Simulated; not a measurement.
Consider the substitution at a C–B bond: `CB(O)[SiH2][AlH2]` + `O[SiH2]N[SiH2]Cl` → `CO[SiH2]N[SiH2]Cl` + `OB[SiH2][AlH2]`.

Calculated with an electronic-structure code (gas phase, PBE0-D4/def2-TZVP geometries, no zero-point term in ΔE). CBS: MP2 limit from def2 TZ/QZ plus the TZ coupled-cluster correction, frozen cores. DFT in def2-TZVPP. One conformer a species, not always the lowest.

`CB(O)[SiH2][AlH2]`:

```xyz
13

C     0.583   -0.075   -1.942
B    -0.312   -0.667   -0.803
O    -0.602   -1.995   -0.854
Si   -0.990    0.484    0.741
Al    0.826    0.813    2.350
H     1.394    0.546   -1.549
H    -0.022    0.596   -2.564
H     1.006   -0.848   -2.588
H    -1.183   -2.297   -0.153
H    -2.160   -0.175    1.406
H    -1.446    1.813    0.234
H     0.960   -0.105    3.643
H     1.946    1.909    2.078
```

`O[SiH2]N[SiH2]Cl`:

Cartesian coordinates in Å:
```
O -1.383 -0.305 -2.153
Si -1.228 0.188 -0.595
N 0.036 -0.632 0.251
Si 1.404 0.061 1.006
Cl 1.061 0.611 2.964
H -0.629 -0.194 -2.735
H -0.872 1.627 -0.498
H -2.551 -0.105 -0.005
H -0.118 -1.614 0.438
H 2.505 -0.928 1.050
H 1.775 1.292 0.277
```

`CO[SiH2]N[SiH2]Cl`:

Z-matrix (Å, degrees):
```
C
O 1 1.410
H 1 1.091 2 108.2
H 1 1.095 2 111.2 3 119.2
H 1 1.097 2 111.4 3 -119.1
Si 2 1.635 1 123.6 3 176.3
N 6 1.730 2 113.3 1 58.2
H 6 1.488 2 111.2 1 -60.1
H 6 1.477 2 104.1 1 178.3
Si 7 1.709 6 127.0 2 60.7
H 7 1.010 6 115.6 2 -107.6
Cl 10 2.066 7 112.7 6 -92.2
H 10 1.478 7 107.9 6 25.7
H 10 1.479 7 110.8 6 149.8
```

`OB[SiH2][AlH2]`:

Z-matrix (Å, degrees):
```
Si
B 1 2.020
Al 1 2.453 2 107.9
H 1 1.495 2 109.0 3 -117.0
H 1 1.491 2 112.6 3 122.8
O 2 1.353 1 119.4 3 -93.8
H 2 1.206 1 121.3 3 83.0
H 3 1.590 1 121.6 2 108.6
H 3 1.591 1 120.0 2 -69.4
H 6 0.962 2 113.5 1 177.9
```

```tsv
level	ΔE (kJ/mol)
r2SCAN-D4	109.8
r2SCAN	110.4
```

Question: What does CCSD(T)/CBS give? (Best estimate.)

Answer: The calculation gave: +107.4 kJ/mol. The listed levels differ from it by 2.4, 3.0 kJ/mol.

Largest T1 diagnostic among the species: 0.015.

In def2-TZVPP, CCSD(T) changes the Hartree–Fock value by +13.6 kJ/mol (the triples alone add +1.2 kJ/mol) and MP2 changes it by +19.8 kJ/mol.

CCSD(T)/CBS has its own doubt, a few kJ/mol and more with outer-core shells, so smaller differences from it don't rank the levels.

Wall-clock times of runs on species here (10 to 14 atoms): PBE0-D4/def2-TZVPP single point (4 runs), 1.4 to 3.6 s each on 2 to 4 threads, plus one NVIDIA H100 GPU for one of the runs; r2SCAN-D4/def2-TZVPP single point (4 runs), 2.1 to 5.5 s each on 2 to 4 threads, plus one NVIDIA H100 GPU for one of the runs; PBE0-D4/def2-TZVP relaxation (4 runs), 24 s to 2 min each on 2 to 4 threads, plus one NVIDIA H100 GPU for one of the runs; PBE0-D4/def2-TZVP vibrational analysis (2 runs), 63 s to 3.4 min each on 2 to 4 threads. They ran on various AMD EPYC, Arm Neoverse and Intel Xeon processors. The hosts and some GPUs were shared, so the times are rough. The program was a development build.
